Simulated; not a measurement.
Reactions of C3H5ClSi, SMILES `C#C[SiH2]CCl`.

Isolated molecules relaxed with PBE0-D4/def2-TZVP; ΔE leaves out vibrations. CCSD(T)/CBS is the MP2 limit (def2-TZVPP, def2-QZVPP) plus CCSD(T) − MP2 in def2-TZVPP, frozen cores. This one scheme is used for every species, atoms too. No spin–orbit coupling; open shells (•) take unrestricted orbitals. Spin–orbit coupling would lower the free atoms: a little for C, Cl, Si. For Ge outer-core shells are correlated without core-valence functions, so the limit isn't a true one: a few kJ/mol of doubt a bond, and 10 to 20 or more in all where bonds break to atoms. Scalar relativity is left out up to krypton. Each species was taken in one conformer, which may not be the lowest.

```
                                                                     reaction  CCSD/CBS(def2) (kJ/mol)
                                  `C#C[SiH2]CCl` + PH₃ → `P[SiH2]CCl` + `C#C`                       16
                                     `C#C[SiH2]CCl` → 3 C• + Cl• + 5 H• + Si•                     3711
                                          `C#C[SiH2]CCl` → `[SiH3]C1(Cl)C=C1`                      123
         `C#C[SiH2]CCl` + `[NH2][AlH][OH]` → `O[SiH2]CCl` + `C#[C][AlH][NH2]`                       12
`C#C[SiH2]CCl` + `C=[C]([SiH3])[GeH3]` → `ClC[SiH2][GeH3]` + `C#CC(=C)[SiH3]`                       19
                `C#C[SiH2]CCl` + `O=CO[SiH3]` → `[SiH3][SiH2]CCl` + `C#COC=O`                      245
                                  `C#C[SiH2]CCl` + NH₃ → `C#C[SiH2]N` + `CCl`                      -60
                              `C#C[SiH2]CCl` + CH₃NH₂ → `CN[SiH2]CCl` + `C#C`                      -18
```

(1) Give the CCSD(T)/CBS values in the same order. (Best estimate.)

Largest T1 diagnostic: 0.016, for `C#COC=O`.

## Answers

(1) Computed: 15, 3775, 119, 13, 18, 242, -57, -17 kJ/mol.

Wall-clock times of runs on species here (4 to 13 atoms): PBE0-D4/def2-TZVPP single point (19 runs), 0.4 to 5 s each on 2 to 4 threads; PBE0-D4/def2-TZVP relaxation (19 runs), 2.4 to 93 s each on 2 to 4 threads; MP2/def2-QZVPP single point (13 runs), 4.9 to 32 s each on 2 to 4 threads; PBE0-D4/def2-TZVP vibrational analysis (11 runs), 6 s to 3.4 min each on 2 threads. They ran on various AMD EPYC, Arm Neoverse and Intel Xeon processors (where recorded). Some hosts were shared, so the times are rough. The program was a development build.
